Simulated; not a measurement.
Exchange energies: the exact (Fock) value of the Kohn-Sham orbitals and density-functional approximations, in hartree. Species: Cr [Ar] 3d5 4s1; Cu [Ar] 3d10 4s1; Fr+ [Rn]. Calculated with a radial shooting solver on a logarithmic mesh with Libxc functionals: non-relativistic Kohn-Sham, r2SCAN, spin-polarised, spherical densities, point nucleus; meta-GGA in the generalised Kohn-Sham scheme. Every spin shell is full or empty, so the densities are truly spherical. Functionals are evaluated on that one density, not self-consistently.

| functional | Cr | Cu | Fr+ |
|---|---|---|---|
| exact | -47.6742 | -65.6179 | -394.297 |
| LDA | -44.596 | -61.908 | -379.64 |
| PBEsol | -46.370 | -64.109 | -387.23 |
| revPBE | -47.715 | -65.784 | -393.06 |
| PW86 | -47.951 | -66.041 | -392.46 |
| AM05 | -44.924 | -62.267 | -380.35 |
| B86b | -47.845 | -65.975 | -394.06 |
| APBE | -48.054 | -66.239 | -394.99 |
| TPSS | -47.841 | -65.904 | -392.35 |
| revTPSS | -47.490 | -65.413 | -390.57 |
| SCAN | -47.910 | -65.990 | -394.33 |
| r2SCAN | -47.779 | -65.829 | -393.39 |
| MS2 | -47.714 | -65.656 | -391.49 |
| Tao-Mo | -47.607 | -65.527 | -390.83 |

Timing: 3 timed runs behind this took 0.12 to 0.19 s of wall time each, on one thread (processor not recorded).
